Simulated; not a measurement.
Values are calculated unless marked as measured or tabulated.
Species: Ti19+. Configuration: 1s1.5 2s1.5 (fractional occupations, a model configuration). Code: a radial shooting solver on a logarithmic mesh with Libxc functionals. Model: scalar-relativistic Kohn-Sham, PBE, spin-polarised, spherical densities, finite nucleus; open shells are filled with parallel spins first; Fermi nuclear charge, rms radius 3.5921 fm.

Local quantities along the radius. ELF = 1/(1 + alpha^2) is the electron localisation function; alpha = (tau - tau_W)/tau_unif compares the Pauli kinetic energy density with that of the uniform gas (summed over spins). tau is taken from the large components.

```
   r/bohr * ELF (the largest magnitude, 1, reaches the edge; | marks zero)
 0.002775 |                                                      *
 0.003362 |                                                      *
 0.004074 |                                                      *
 0.004936 |                                                      *
 0.005981 |                                                      *
 0.007247 |                                                      *
 0.008781 |                                                      *
  0.01064 |                                                      *
  0.01289 |                                                      *
  0.01562 |                                                      *
  0.01893 |                                                      *
  0.02293 |                                                      *
  0.02779 |                                                      *
  0.03367 |                                                      *
   0.0408 |                                                      *
  0.04904 |                                                      *
  0.05942 |                                                      *
    0.072 |                                                    *
  0.08724 |                                        *
   0.1057 |         *
   0.1281 | *
   0.1552 |  *
    0.188 |                 *
   0.2278 |                                                 *
   0.2761 |                                                      *
   0.3345 |                                                      *
   0.4053 |                                                      *
   0.4911 |                                                      *
    0.595 |                                                      *
    0.721 |                                                      *
   0.8736 |                                                      *
```

On this mesh the ELF has minima near r = 0.14 bohr, which separate the shells.

Cost: the calculation behind this took 0.07 s of wall time on one thread (processor not recorded).
